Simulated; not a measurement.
All-electron atom: U in [Rn] 5f3 6d1 7s2 (the NIST ground configuration).

All-electron calculation, Dirac Kohn-Sham, BLYP, spin-unpolarised, spherical densities, finite nucleus; open shells fill j = l - 1/2 first; Fermi nuclear charge, rms radius 5.8571 fm. Program: a radial shooting solver on a logarithmic mesh with Libxc functionals.

Energy parts (hartree):
| part | energy |
|---|---|
| total | -28066.2109 |
| kinetic | 34319.0875 |
| electron-nucleus | -72378.9031 |
| Hartree | 10473.3024 |
| exchange-correlation | -479.6978 |

Orbitals (lengths in bohr, moments of r in powers of bohr; r(max) is where P^2 peaks):
1s1/2: occ. 2; eigenvalue (hartree) -4250.213; <1/r> 122.4; r(max) 0.008131; small-component weight 1.27e-01
2s1/2: occ. 2; eigenvalue (hartree) -793.8338; <1/r> 30.96; r(max) 0.04857; small-component weight 3.00e-02
2p1/2: occ. 2; eigenvalue (hartree) -766.3370; <1/r> 30.95; r(max) 0.03464; small-component weight 3.02e-02
2p3/2: occ. 4; eigenvalue (hartree) -625.6747; <1/r> 22.79; r(max) 0.04357; small-component weight 2.55e-02
3s1/2: occ. 2; eigenvalue (hartree) -200.3585; <1/r> 11.27; r(max) 0.1371; small-component weight 1.03e-02
3p1/2: occ. 2; eigenvalue (hartree) -187.6621; <1/r> 11.19; r(max) 0.1268; small-component weight 1.03e-02
3p3/2: occ. 4; eigenvalue (hartree) -155.2564; <1/r> 9.030; r(max) 0.1446; small-component weight 8.89e-03
3d3/2: occ. 4; eigenvalue (hartree) -134.8228; <1/r> 8.934; r(max) 0.1112; small-component weight 8.79e-03
3d5/2: occ. 6; eigenvalue (hartree) -128.2451; <1/r> 8.498; r(max) 0.1159; small-component weight 8.44e-03
4s1/2: occ. 2; eigenvalue (hartree) -51.00951; <1/r> 4.831; r(max) 0.3051; small-component weight 3.73e-03
4p1/2: occ. 2; eigenvalue (hartree) -45.25273; <1/r> 4.725; r(max) 0.3009; small-component weight 3.64e-03
4p3/2: occ. 4; eigenvalue (hartree) -36.80430; <1/r> 3.982; r(max) 0.3354; small-component weight 3.11e-03
4d3/2: occ. 4; eigenvalue (hartree) -27.54782; <1/r> 3.802; r(max) 0.3231; small-component weight 2.90e-03
4d5/2: occ. 6; eigenvalue (hartree) -25.99355; <1/r> 3.649; r(max) 0.3331; small-component weight 2.77e-03
4f5/2: occ. 6; eigenvalue (hartree) -13.82968; <1/r> 3.382; r(max) 0.2834; small-component weight 2.43e-03
4f7/2: occ. 8; eigenvalue (hartree) -13.42485; <1/r> 3.325; r(max) 0.2877; small-component weight 2.38e-03
5s1/2: occ. 2; eigenvalue (hartree) -11.30264; <1/r> 2.143; r(max) 0.6344; small-component weight 1.20e-03
5p1/2: occ. 2; eigenvalue (hartree) -9.06251; <1/r> 2.032; r(max) 0.6527; small-component weight 1.11e-03
5p3/2: occ. 4; eigenvalue (hartree) -7.06355; <1/r> 1.757; r(max) 0.7246; small-component weight 9.24e-04
5d3/2: occ. 4; eigenvalue (hartree) -3.76870; <1/r> 1.533; r(max) 0.7840; small-component weight 7.31e-04
5d5/2: occ. 6; eigenvalue (hartree) -3.47252; <1/r> 1.476; r(max) 0.8078; small-component weight 6.92e-04
6s1/2: occ. 2; eigenvalue (hartree) -1.72726; <1/r> 0.9023; r(max) 1.352; small-component weight 2.91e-04
6p1/2: occ. 2; eigenvalue (hartree) -1.08128; <1/r> 0.7970; r(max) 1.477; small-component weight 2.31e-04
6p3/2: occ. 4; eigenvalue (hartree) -0.75674; <1/r> 0.6801; r(max) 1.673; small-component weight 1.75e-04
7s1/2: occ. 2; eigenvalue (hartree) -0.14799; <1/r> 0.3069; r(max) 3.486; small-component weight 3.56e-05
5f5/2: occ. 3; eigenvalue (hartree) -0.11547; <1/r> 0.9136; r(max) 1.056; small-component weight 2.91e-04
6d3/2: occ. 1; eigenvalue (hartree) -0.08679; <1/r> 0.4074; r(max) 2.367; small-component weight 6.16e-05
5f7/2: occ. 0; eigenvalue (hartree) -0.08543; <1/r> 0.8841; r(max) 1.078; small-component weight 2.75e-04
6d5/2: occ. 0; eigenvalue (hartree) -0.06935; <1/r> 0.3793; r(max) 2.503; small-component weight 5.32e-05

The highest occupied level is 6d3/2 at -2.362 eV. The electron density at the nucleus is 6.137e+06 e/bohr^3. For comparison, the ionisation energy in NIST's Atomic Spectra Database is 6.194 eV (measured). In exact Kohn-Sham theory the highest level is minus the ionisation energy, but local and semilocal functionals leave it too shallow, through self-interaction and a potential that decays too fast; potentials with the right tail come closer.

Beside tabulated values, note that spin-unpolarised runs miss the spin-polarisation part of the exchange energy of open shells.

The calculation behind this took 0.19 s (wall time) on one thread (processor not recorded).
